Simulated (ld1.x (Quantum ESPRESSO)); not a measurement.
## Logarithmic derivatives: U, TM

ld1.x (Quantum ESPRESSO) 7.5 input, shortened:

```
&input
   title='U', zed=92., rel=2, dft='PZ', iswitch=3,
   config='[Rn] 5f2 6d2 7s2 7p0', rel_dist='average'
 /
 &inputp
   pseudotype=2, tm=.true., lloc=0,
   nlcc=.false.
 /
4
6P  2  1   6.00   0.00  1.90  1.90  0.0
6D  3  2   2.00   0.00  4.00  4.00  0.0
5F  4  3   2.00   0.00  1.15  1.15  0.0
6S  1  0   2.00   0.00  1.55  1.55  0.0
 &test
   configts(1)='5f2 6s2 6p6 6d2 7s2 7p0'
 /
```

Open shells are filled in proportion to 2j + 1 (rel_dist='average').

Occupied shells without a wave of their own: 7s. They enter only through the test configuration that unscreens the potential.

The phase is arctan(r·u′/u) with u = r·R(r), unwrapped; energies in Ry, scanned from -6 to 5 Ry. A pole is an energy at which the radial function vanishes at the test radius. The pseudo phase is shifted by a multiple of π to meet the all-electron one at the reference energy, and phase errors are pseudo minus all-electron; the curves can meet again beyond the range given. Levels narrower than the energy grid can be missing from the lists of poles. n/a: not evaluated, since a narrow level or a reset projector energy made the automatic matching unsafe.

```csv
channel,radius (bohr),reference energy (Ry),"poles, all-electron","poles, pseudo",unbroken range about the reference energy with phases within 0.05 rad,phase error 1 Ry above the reference energy (rad)
s,4.36,-3.72,"0.17, 3.41","0.14, 3.28",below -0.5,-0.000
p1/2,4.36,-2.39,"0.72, 4.12","0.70, 4.01",n/a,n/a
p3/2,4.36,-1.70,"-1.68, 1.08, 4.71","-1.68, 1.05, 4.46",below 2.2,-0.001
d3/2,4.36,-0.27,"-0.10, 2.30","-0.10, 2.26",below 3.4,-0.007
d5/2,4.36,-0.22,"-0.03, 2.40","-0.03, 2.33",below 0.9,-0.015
f5/2,4.36,-0.51,"-0.49, 1.59, 4.49","-0.49, 1.60, 4.60",below 2.6,+0.005
f7/2,4.36,-0.44,"-0.42, 1.62, 4.53","-0.42, 1.63, 4.64",below 2.6,+0.007
```

An occupied level of the Bessel-basis test differs from the generator's by 0.77 Ry, so cutoffs and ghosts were not judged.

Phases in the d3/2 channel:

```csv
E (Ry),all-electron,pseudo
-6.00,1.476,1.476
-5.48,1.472,1.472
-4.96,1.466,1.466
-4.44,1.460,1.460
-3.92,1.453,1.453
-3.40,1.444,1.444
-2.88,1.432,1.432
-2.36,1.417,1.417
-1.84,1.394,1.394
-1.32,1.356,1.356
-0.80,1.262,1.262
-0.28,-0.975,-0.975
0.24,-1.798,-1.798
0.76,-2.373,-2.382
1.28,-4.333,-4.342
1.80,-4.619,-4.623
2.32,-4.716,-4.722
2.84,-4.788,-4.800
3.36,-4.895,-4.937
3.88,-5.361,-6.134
4.40,-7.478,-7.631
4.92,-7.724,-7.772
```

Cost: the calculation behind this took 20 s of wall time on one thread (processor not recorded).
